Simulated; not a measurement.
A set of 12 reactions (substitution), with CCSD(T)/CBS values in kJ/mol:

| reaction | ΔE |
| --- | --- |
| `[CH3][GeH]([Cl])[I]` + `N/C=C/C=O` → `CN/C=C/C=O` + `[Cl][GeH2][I]` | 77.0 |
| `Cc1ccon1` + `C[O][Ga]([OH])[OH]` → `C[O][Ga]([OH])[O]C` + `c1cnoc1` | 83.2 |
| `N=C[SiH3]` + H–F → `N=CF` + SiH₄ | 22.4 |
| `CCC(=O)OC` + `[OH][Al]([F])[F]` → `CC[O][Al]([F])[F]` + `COC=O` | 79.5 |
| `CCC(=O)OC` + `BN[SiH2]Cl` → `BN(CC)[SiH2]Cl` + `COC=O` | 54.3 |
| `CBC(C)F` + `BN` → `BNC(C)F` + `BC` | 34.3 |
| `O[CH]([SiH3])[SnH3]` + HBr → `OC([SiH3])Br` + `[SnH4]` | 14.5 |
| `C[C]1(C)[O][AlH]1` + `CC[SeH]` → `CC[Se]C` + `C[CH]1[O][AlH]1` | 16.6 |
| `CO[SiH2][S][GeH3]` + `C[O][Al]([OH])[F]` → `C[O][Al]([F])[O]C` + `O[SiH2][S][GeH3]` | 11.7 |
| `C=CC(C)S` + `N[SiH2]S` → `C=CN[SiH2]S` + `CCS` | 13.9 |
| `CCC(N)CN` + `[OH][MgH]` → `C[O][MgH]` + `CC(N)CN` | 57.0 |
| `C=C=NC` + `[OH][Ge]([OH])([Cl])[Cl]` → `C[O][Ge]([OH])([Cl])[Cl]` + `C=C=N` | 30.8 |

Program: an electronic-structure code. Geometries: PBE0-D4/def2-TZVP. ΔE: electronic, gas phase. CCSD(T)/CBS adds triple-zeta CCSD(T) − MP2 to the extrapolated MP2 energy (def2 sets, frozen cores). This one scheme is used for every species. Double bonds are as drawn, so ΔE can hold a change between cis and trans. Functionals use def2-TZVPP. B3LYP here is the variant with VWN-RPA as its local correlation; programs differ in this. def2 core potentials past Kr. For Br, Ga, Ge, I, Mg, Se, Sn outer-core shells are correlated without core-valence functions, which leaves a few kJ/mol of doubt a bond. Scalar relativity is left out up to krypton. One conformer a species, not always the lowest.

**Question.** Give the mean, mean absolute and largest difference (level minus CCSD(T)/CBS, kJ/mol) for: r2SCAN-D4, PBE0-D4, B3LYP-D4, ωB97M-V, B2PLYP, r2SCAN, PBE0, CCSD/def2-TZVPP, CCSD(T)/def2-TZVPP, HF/def2-QZVPP, SCS-MP2/def2-QZVPP, HF/CBS(def2), MP2/CBS(def2), CCSD/CBS(def2). (Best estimate.)

**Answer.** The program gave:
```
             level  mean  mean absolute  largest
         r2SCAN-D4  -4.8            6.1    -23.4
           PBE0-D4  -4.1            4.9    -15.5
          B3LYP-D4  -6.9            7.2    -17.3
           ωB97M-V  -3.4            4.1    -16.6
            B2PLYP  -5.5            6.0    -16.5
            r2SCAN  -5.0            6.5    -24.4
              PBE0  -4.9            6.8    -18.7
   CCSD/def2-TZVPP  -3.0            3.1     -8.7
CCSD(T)/def2-TZVPP  -2.7            2.8     -7.7
     HF/def2-QZVPP  -9.5           11.7    -26.3
SCS-MP2/def2-QZVPP  -1.5            1.9     -3.2
      HF/CBS(def2)  -9.5           11.7    -26.2
     MP2/CBS(def2)   3.2            3.6      6.1
    CCSD/CBS(def2)  -0.3            0.7      2.8
```

The largest T1 diagnostic in the set is 0.016, for `c1cnoc1` (customary mark 0.02).

CCSD(T)/CBS is a level of theory with its own doubt, and the functionals carry their triple-zeta basis error, so these figures describe this set and don't rank the functionals.

Wall times of runs on species here (2 to 18 atoms): PBE0-D4/def2-TZVPP single point (46 runs), 0.15 to 6.5 s each on 2 to 4 threads, plus one NVIDIA H100 GPU for 5 of the runs; r2SCAN-D4/def2-TZVPP single point (46 runs), 0.5 to 9 s each on 2 to 4 threads, plus one NVIDIA H100 GPU for 5 of the runs; CCSD(T)/def2-QZVPP single point (11 runs), 0.75 s to 5.7 min each on 2 to 4 threads, plus one NVIDIA H100 GPU for 4 of the runs; wB97M-V/def2-TZVPP single point (46 runs), 0.55 to 24 s each on 2 to 4 threads, plus one NVIDIA H100 GPU for 5 of the runs; PBE0-D4/def2-TZVP relaxation (46 runs), 0.76 to 66 s each on 2 to 4 threads, plus one NVIDIA H100 GPU for 7 of the runs; PBE0-D4/def2-TZVP vibrational analysis (36 runs), 1.2 s to 4 min each on 2 to 4 threads, plus one NVIDIA H100 GPU for one of the runs. They ran on various AMD EPYC, Arm Neoverse and Intel Xeon processors (where recorded). Some hosts and some GPUs were shared, and the program was a development build.
